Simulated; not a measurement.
## Energy profile

The step: C₃H₁₀Si (C[SiH](C)C) + HCl → C₃H₉ClSi (C[Si](C)(C)Cl) + H₂; bonds formed: Si1–Cl7, H2–H6; bonds broken: Si1–H2, H6–Cl7 (atoms numbered as in the saddle structure below).

Si1  (0.132, 0.031, 0.016)
H2  (1.631, -0.877, -0.252)
C3  (-0.580, -1.605, -0.584)
C4  (-0.275, 1.292, -1.281)
C5  (-0.370, 0.214, 1.790)
H6  (1.975, -0.136, 0.019)
Cl7  (2.171, 1.546, 0.611)
H8  (-1.673, -1.529, -0.592)
H9  (-0.312, -2.439, 0.070)
H10  (-0.260, -1.849, -1.601)
H11  (-0.268, 2.297, -0.860)
H12  (0.473, 1.264, -2.076)
H13  (-1.251, 1.067, -1.722)
H14  (-0.356, 1.261, 2.090)
H15  (-1.366, -0.214, 1.939)
H16  (0.331, -0.322, 2.434)
(Å)

Electronic energies by CCSD(T) at an estimated basis limit (MP2 extrapolated from triple and quadruple zeta, plus CCSD(T) − MP2 in triple zeta), on PBE0-D4/def2-TZVP structures; C3H11ClSi, closed shell; no counterpoise correction. Basis: def2-TZVPP and def2-QZVPP; cores frozen in the correlated methods. Extrapolation: Hartree–Fock as exp(−7.88 √X), correlation as X^−2.97.

Question: Give the profile in eV, counted from the separated reactants. (Judge from chemistry; the value comes from the calculation.)

Answer: The calculation gives:
```
                                                                                                                                                       point      eV
     separated: C3H10Si (linked as [CH3][SiH]([CH3])[CH3]; Si1, H2, C3, C4, C5, H8, H9, H10, H11, H12, H13, H14, H15, H16; singlet) + HCl (H6, Cl7; singlet)   0.000
                                                                                                                                             start structure  -0.108
                                                                                                                                                      saddle   1.354
                                                                                                                                               end structure  -1.039
separated: C3H9ClSi (linked as [CH3][Si]([CH3])([CH3])[Cl]; Si1, C3, C4, C5, Cl7, H8, H9, H10, H11, H12, H13, H14, H15, H16; singlet) + H2 (H2, H6; singlet)  -1.014
```

The T1 diagnostic stays at or below 0.011.

For scale, one of the runs: CCSD(T)/def2-TZVPP, 331 basis functions, launched by `dft run in.yaml --threads 8 --pin off --events-out ev --progress --plain --max-ram 19148MiB`. Time: 3.6 min of wall clock on 8 CPU threads of an Intel Xeon; the host was shared. Peak host memory: 14 GiB.
